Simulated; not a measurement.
Results of a calculation; reference values are marked as such.
Species: La18+. Configuration: [Kr] 4d2.75 5s0.25 (fractional occupations, a model configuration). Level of theory: Dirac Kohn-Sham, PBEsol, spin-unpolarised, spherical densities, finite nucleus; open shells fill j = l - 1/2 first; Fermi nuclear charge, rms radius 4.855 fm (a radial shooting solver on a logarithmic mesh with Libxc functionals).

Normalised radial functions P(r) = r R(r) (large component), r in bohr:

| r | 3d3/2 | 4p1/2 | 4d3/2 |
|---|---|---|---|
| 0.003761 | 0.0006 | 0.0287 | 0.0003 |
| 0.004897 | 0.0011 | 0.0419 | 0.0006 |
| 0.006377 | 0.0022 | 0.0615 | 0.0012 |
| 0.008303 | 0.0043 | 0.0901 | 0.0023 |
| 0.01073 | 0.0085 | 0.1300 | 0.0045 |
| 0.01397 | 0.0168 | 0.1871 | 0.0090 |
| 0.01819 | 0.0330 | 0.2634 | 0.0177 |
| 0.02368 | 0.0639 | 0.3583 | 0.0341 |
| 0.03083 | 0.1206 | 0.4630 | 0.0643 |
| 0.04015 | 0.2207 | 0.5546 | 0.1172 |
| 0.05228 | 0.3871 | 0.5903 | 0.2042 |
| 0.06808 | 0.6428 | 0.5105 | 0.3354 |
| 0.08864 | 0.9959 | 0.2616 | 0.5090 |
| 0.1145 | 1.4014 | -0.1395 | 0.6897 |
| 0.1491 | 1.7937 | -0.6025 | 0.8159 |
| 0.1942 | 2.0131 | -0.8693 | 0.7661 |
| 0.2528 | 1.9232 | -0.6712 | 0.4325 |
| 0.3292 | 1.5082 | 0.0447 | -0.1842 |
| 0.4286 | 0.9271 | 0.9428 | -0.8896 |
| 0.5582 | 0.4213 | 1.4637 | -1.3454 |
| 0.7268 | 0.1304 | 1.3048 | -1.3002 |
| 0.9464 | 0.0247 | 0.7320 | -0.8469 |
| 1.222 | 0.0027 | 0.2587 | -0.3684 |
| 1.592 | 0.0001 | 0.0489 | -0.0927 |
| 2.073 | 0.0000 | 0.0043 | -0.0119 |
| 2.699 | 0.0000 | 0.0001 | -0.0006 |
| 3.514 | 0.0000 | 0.0000 | 0.0000 |

3d3/2: eigenvalue -1264.1 eV, 0 radial nodes, <r> = 0.255 bohr, 90 % of the charge inside 0.399 bohr. 4p1/2: eigenvalue -598.95 eV, 2 radial nodes at r = 0.106, 0.325 bohr, <r> = 0.628 bohr, 90 % of the charge inside 0.902 bohr. 4d3/2: eigenvalue -484.41 eV, 1 radial node at r = 0.307 bohr, <r> = 0.665 bohr, 90 % of the charge inside 0.975 bohr.

The run behind this took 0.16 s of wall time on one thread (processor not recorded).
